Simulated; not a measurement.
Consider the ligand exchange at the Si–O bond: `OCO[SiH2]O` + `OCF` → `O[SiH2]OCF` + `OCO`.

Computed with an electronic-structure code on PBE0-D4/def2-TZVP structures; ΔE is electronic, products minus reactants. CCSD(T)/CBS is the MP2 limit (def2-TZVPP, def2-QZVPP) plus CCSD(T) − MP2 in def2-TZVPP, frozen cores. This one scheme is used for every species. Functionals use def2-TZVPP. Each species was taken in one conformer, which may not be the lowest.

| level | ΔE (kJ/mol) |
| --- | --- |
| ωB97X-V | 6.7 |
| CCSD(T)/def2-TZVPP | 6.9 |

Problem. What does CCSD(T)/CBS give? (An estimate is asked.)

Solution. Computed: +6.0 kJ/mol. The listed levels differ from it by 0.7, 0.9 kJ/mol.

Largest T1 diagnostic among the species: 0.012.

In def2-TZVPP, CCSD(T) changes the Hartree–Fock value by +4.3 kJ/mol (the triples alone add +0.9 kJ/mol) and MP2 changes it by +4.5 kJ/mol.

CCSD(T)/CBS has its own doubt, a few kJ/mol and more with outer-core shells, so smaller differences from it don't rank the levels.

Wall-clock times of runs on species here: CCSD(T)/def2-TZVPP single point (4 runs), 7.5 s to 3.5 min each. They ran on 2 to 4 threads of various AMD EPYC and Arm Neoverse processors (where recorded). Some shared hosts; development build.
